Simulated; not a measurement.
Bh3+, configuration [Hg] 5f14 6p5 6d4 7d1 (not the ground configuration). Calculated with a radial shooting solver on a logarithmic mesh with Libxc functionals: scalar-relativistic Kohn-Sham, r2SCAN, spin-polarised, spherical densities, finite nucleus; open shells are filled with parallel spins first (spin-orbit coupling, left out, can overturn this in heavy ions); meta-GGA in the generalised Kohn-Sham scheme; Fermi nuclear charge, rms radius 5.97 fm (estimated from 0.836 A^(1/3) + 0.57 fm).

Local quantities along the radius. ELF = 1/(1 + alpha^2) is the electron localisation function; alpha = (tau - tau_W)/tau_unif compares the Pauli kinetic energy density with that of the uniform gas (summed over spins); 4 pi r^2 rho is in e/bohr. tau is taken from the large components.

r (bohr),ELF,alpha,4 pi r^2 rho
0.0006496,1.000,0.01398,32.02
0.0009017,1.000,0.01726,46.11
0.001242,1.000,0.02211,64.24
0.001724,0.999,0.03008,87.40
0.002393,0.998,0.04401,113.9
0.003322,0.995,0.07077,139.9
0.004575,0.984,0.1262,158.9
0.006351,0.936,0.2614,164.5
0.008816,0.736,0.5987,154.3
0.01224,0.406,1.208,140.7
0.01685,0.358,1.338,148.6
0.0234,0.610,0.7992,188.5
0.03248,0.753,0.5733,220.6
0.04509,0.562,0.8830,197.7
0.06209,0.351,1.361,175.2
0.08619,0.629,0.7680,212.2
0.1196,0.616,0.7903,194.5
0.1661,0.336,1.407,145.1
0.2287,0.674,0.6955,167.9
0.3175,0.537,0.9277,109.5
0.4408,0.353,1.355,63.81
0.6119,0.650,0.7334,62.40
0.8494,0.475,1.052,36.01
1.17,0.490,1.021,18.52
1.624,0.521,0.9584,7.904
2.254,0.256,1.705,2.142
3.129,0.027,6.024,0.5070
4.309,0.084,3.313,0.3454
5.982,0.051,4.318,0.1268
8.304,0.003,19.77,0.009193

On this mesh the ELF has minima near r = 0.014, 0.062, 0.17, 0.38, 1.00, 3.1 bohr, which separate the shells, and maxima near 0.032 (0.75), 0.10 (0.70), 0.27 (0.70), 0.61 (0.65), 1.4 (0.54).

Self-consistent cycle (total energy in hartree, residual of the potential): 1: -41443.47094, 3e+01; 2: -41474.55433, 1e+01; 3: -41480.87895, 2e+00; 4: -41480.71759, 7e-01; 5: -41480.81443, 1e-01; 6: -41480.88551, 4e-02; 7: -41480.88824, 8e-03; 8: -41480.88818, 6e-04; 9: -41480.88821, 1e-05; 10: -41480.88821, 2e-05; 11: -41480.88821, 7e-06.

The calculation behind this took 0.46 s of wall time on one thread (processor not recorded).
